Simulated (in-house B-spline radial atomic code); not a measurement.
**Removing one electron from Pa XC (Pa89+)**

Closed shell 1s2. Computed with an all-electron radial atomic-structure program (B-spline basis): Koopmans values of Dirac-Hartree-Fock plus a diagonal self-energy, in second order or with its direct term screened (direct RPA, with the hole-particle interaction, or full time-dependent Hartree-Fock), linearised in energy; no-pair Dirac-Coulomb Hamiltonian, finite nucleus. Shifts add to the Koopmans value (the ΔSCF shift is orbital relaxation alone); the final value takes TDHF screening with Breit and QED.

Command:
```bash
python run_mb.py task.json out
```
Settings (nuclear radius in fm, box in bohr, cutoff in hartree):
```
basis_form          2
Z                   91
core_configuration  1s2
rms_radius          5.69952
mass_number         231
speed_of_light      137.036
box_radius          1.708
lmax                7
intervals           54
virtual_cutoff      33124.0
```

Time taken, with all properties: 0.7 s on 1 thread of Arm Neoverse N1 (shared host).

Energies in eV:

```csv
subshell,Koopmans,ΔSCF shift,second order,direct RPA,hole-particle,TDHF,Breit + QED,final
1s1/2,126869.10,-2.457,?,?,?,?,?,?
```

(1) What does the self-energy do to 1s1/2?

Results:

(1) It shifts the removal energy by -1.008 eV in second order, -0.969 with direct RPA, -1.011 with the hole-particle term and -1.020 with TDHF screening (quasi-particle weight 1.000); Breit and QED add -569.454 eV. The final value is 126298.62 eV, against 126304.8 ± 0.7 eV (NIST, tabulated theory). Recoil and two-electron QED terms are left out.
